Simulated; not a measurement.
`C=[N][GeH]1[CH2][O]1` → `N=C1[CH2][GeH2][O]1`  (isomerisation)

Computed with an electronic-structure code on PBE0-D4/def2-TZVP structures; ΔE is electronic, products minus reactants. CBS: MP2 limit from def2 TZ/QZ plus the TZ coupled-cluster correction, frozen cores. DFT in def2-TZVPP. For Ge outer-core shells are correlated without core-valence functions, which leaves a few kJ/mol of doubt a bond. Scalar relativity is left out up to krypton. One conformer a species, not always the lowest.

`C=[N][GeH]1[CH2][O]1`:

Z-matrix (Å, degrees):
```
Ge
N 1 1.844
O 1 1.832 2 113.6
C 1 1.896 2 121.7 3 50.6
H 1 1.522 2 112.6 3 -132.5
C 2 1.262 1 118.4 3 -2.2
H 4 1.090 1 120.8 2 161.8
H 4 1.091 1 118.5 2 13.3
H 6 1.096 2 118.9 1 -179.0
H 6 1.098 2 124.8 1 1.3
```

`N=C1[CH2][GeH2][O]1`:

```xyz
10

N    -0.328    0.904   -1.957
C    -0.185    0.280   -0.880
C     0.368    0.838    0.425
Ge    0.062   -0.960    1.120
O    -0.489   -1.031   -0.637
H    -0.719    0.297   -2.677
H     1.400    1.172    0.342
H    -0.242    1.641    0.836
H    -1.110   -1.233    2.070
H     1.243   -1.908    1.359
```

```tsv
level	ΔE (kJ/mol)	difference from CCSD(T)/CBS
r2SCAN-D4	-149.3	-11.2
B2PLYP	-141.0	-2.9
PBE	-143.9	-5.8
PBE0	-155.0	-16.9
SCS-MP2/def2-TZVPP	-140.4	-2.3
CCSD(T)/def2-TZVPP	-141.8	-3.7
HF/def2-QZVPP	-156.7	-18.6
MP2/def2-QZVPP	-142.0	-3.9
SCS-MP2/def2-QZVPP	-138.4	-0.3
CCSD/CBS(def2)	-141.6	-3.5
CCSD(T)/CBS	-138.1	0
```

Largest T1 diagnostic among the species: 0.015.

From PBE to PBE0 (25 % exact exchange), in def2-TZVPP and without D4, ΔE moves by −11.1 kJ/mol. In def2-TZVPP, CCSD(T) changes the Hartree–Fock value by +16.2 kJ/mol (the triples alone add +3.5 kJ/mol) and MP2 changes it by +13.4 kJ/mol.

CCSD(T)/CBS has its own doubt, a few kJ/mol and more with outer-core shells, so smaller differences from it don't rank the levels.

Wall-clock times of runs on species here (10 atoms): PBE0-D4/def2-TZVPP single point (2 runs), 2 to 3.5 s each; r2SCAN-D4/def2-TZVPP single point (2 runs), 2.6 to 5.5 s each; MP2/def2-QZVPP single point (2 runs), 18 to 26 s each; PBE0-D4/def2-TZVP relaxation (2 runs), 28 to 31 s each; CCSD(T)/def2-TZVPP single point (2 runs), 1.8 to 3.5 min each. They ran on 4 threads of Arm Neoverse V1 or Intel Xeon Platinum 8488C. The hosts were shared with other jobs. The program was a development build.
